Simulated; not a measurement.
Reactions of `BC=CO[SiH3]`.

Program: an electronic-structure code. Geometries: PBE0-D4/def2-TZVP. ΔE: electronic, gas phase. CCSD(T)/CBS adds triple-zeta CCSD(T) − MP2 to the extrapolated MP2 energy (def2 sets, frozen cores). This one scheme is used for every species. Double bonds are as drawn, so ΔE can hold a change between cis and trans. Functionals use def2-TZVPP. Elements past krypton have def2 core potentials. For Br, I, Se, Sn outer-core shells are correlated without core-valence functions, which leaves a few kJ/mol of doubt a bond. Scalar relativity is left out up to krypton. Each species was taken in one conformer, which may not be the lowest.

| reaction | ωB97M-V (kJ/mol) | B2PLYP (kJ/mol) | ωB97X-V (kJ/mol) |
| --- | --- | --- | --- |
| `B/C=C/O[SiH3]` → `COB1C[SiH2]1` | 34 | 48 | 32 |
| `B/C=C/O[SiH3]` + `BrI` → `BI` + `[SiH3]O/C=C\Br` | -2 | -4 | -6 |
| `B/C=C/O[SiH3]` → `C=C(O)B[SiH3]` | 119 | 124 | 116 |
| `B/C=C/O[SiH3]` + `[OH][Sn][O][SiH3]` → `[SiH3][O][Sn][O][SiH3]` + `B/C=C/O` | -33 | -30 | -33 |
| `B/C=C/O[SiH3]` + `COB(O)O` → `OB(O)OC[SiH3]` + `B/C=C/O` | 100 | 108 | 101 |
| `B/C=C/O[SiH3]` + H₂S → `[SiH3]O/C=C\S` + BH₃ | 97 | 97 | 93 |
| `B/C=C/O[SiH3]` → `CC1[SiH2]B1O` | -6 | 10 | -4 |
| `B/C=C/O[SiH3]` → `CC1B[SiH2]O1` | 49 | 66 | 41 |
| `B/C=C/O[SiH3]` + `[NH2][Al]([NH2])[SH]` → `[BH2][Al]([NH2])[NH2]` + `[SiH3]O/C=C\S` | 237 | 238 | 230 |
| `B/C=C/O[SiH3]` + `[SiH3][SeH]` → `B/C=C/[Se][SiH3]` + `O[SiH3]` | -5 | -10 | -3 |

Task: Give the CCSD(T)/CBS values in the same order. (An estimate is asked.)

Result: Computed: 38, -8, 114, -33, 105, 92, -4, 49, 231, -16 kJ/mol.

Largest T1 diagnostic: 0.016, for `[OH][Sn][O][SiH3]`.

Wall times of runs on species here (2 to 13 atoms): PBE0-D4/def2-TZVPP single point (21 runs), 0.25 to 8 s each on 2 to 4 threads, plus one NVIDIA H100 GPU for 2 of the runs; CCSD(T)/def2-TZVPP single point (21 runs), 0.3 s to 6.4 min each on 2 to 4 threads, plus one NVIDIA H100 GPU for 3 of the runs. They ran on various AMD EPYC, Arm Neoverse and Intel Xeon processors (where recorded). Some hosts and some GPUs were shared with other jobs. The program was a development build.
